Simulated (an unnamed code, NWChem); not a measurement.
Heat of formation of CH3F3Si (methyltrifluorosilane) from total energies

CH3F3Si has 8 atoms, charge 0, and is taken as a singlet. As SMILES, `C[Si](F)(F)F`. Geometry: relaxed at PBE0-D4/def2-TZVP.

Total energies at CAM-B3LYP/6-31G* (spherical functions) (NWChem 7.3.0); the atoms run unrestricted:

```
species    state  energy (Eh)
CH3F3Si  singlet  -629.031377
      C  triplet   -37.821904
     Si  triplet  -289.354402
      F  doublet   -99.690608
      H  doublet    -0.496827
```

Harmonic wavenumbers at PBE0-D4/def2-TZVP, in cm⁻¹: 137, 216, 216, 324, 324, 382, 700, 790, 790, 906, 987, 987, 1300, 1446, 1446, 3065, 3153, 3153.

Measured heats of formation of the gaseous atoms at 298.15 K, in kJ/mol: C 716.9, Si 450.0, F 79.4, H 218.0. Spin-orbit lowering of the atoms at 298 K (mean of the ground term's levels less their thermal mean, from spectra), in kJ/mol: C 0.02, Si 0.44, F 1.29. Take 1 Eh = 2625.50 kJ/mol, 1 cm⁻¹ = 0.0119627 kJ/mol, RT = 2.479 kJ/mol.

Task: What heat of formation follows?

Result: 
1. Electronic atomisation energy: (-37.821904) + (-289.354402) + 3 × (-99.690608) + 3 × (-0.496827) − (-629.031377) = 1.292766 Eh = 3394.2 kJ/mol.
2. Zero-point energy: half the sum of the wavenumbers, 10161 cm⁻¹ = 121.6 kJ/mol.
3. Thermal vibrational enthalpy, Σ hcν̃/(exp(hcν̃/kT) − 1): 8.6 kJ/mol. Translation, rotation and pV of a non-linear molecule: 4 RT = 9.9 kJ/mol.
4. The 8 free atoms carry 5/2 RT each: 49.6 kJ/mol.
5. Spin-orbit coupling lowers the free atoms by 0.02 + 0.44 + 3 × 1.29 = 4.3 kJ/mol.
6. Atomisation enthalpy at 298 K: 3394.2 − 4.3 − 121.6 − 8.6 − 9.9 + 49.6 = 3299.4 kJ/mol.
7. Sum of the atoms' heats of formation: 2059.1 kJ/mol. Heat of formation: 2059.1 − 3299.4 = -1240.3 kJ/mol.

The tabulated value is -1232.7 kJ/mol (NIST-JANAF tables; in doubt: it may be an older value or an estimate), so this level is off by -7.6 kJ/mol, or 0.2 % of the atomisation enthalpy that the table implies (3291.7 kJ/mol). So close a hit in a small basis owes something to errors that cancel. Anharmonicity and any spin-orbit splitting of the molecule are left out.

Wall time: PBE0-D4/def2-TZVP vibrational analysis in the unnamed code (8 atoms), 71 s on 2 threads, on AMD EPYC 9R45 (Zen 5) or Intel Xeon 6975P-C (Granite Rapids), where recorded. Some hosts were shared with other jobs. One program was a development build of the unnamed code.
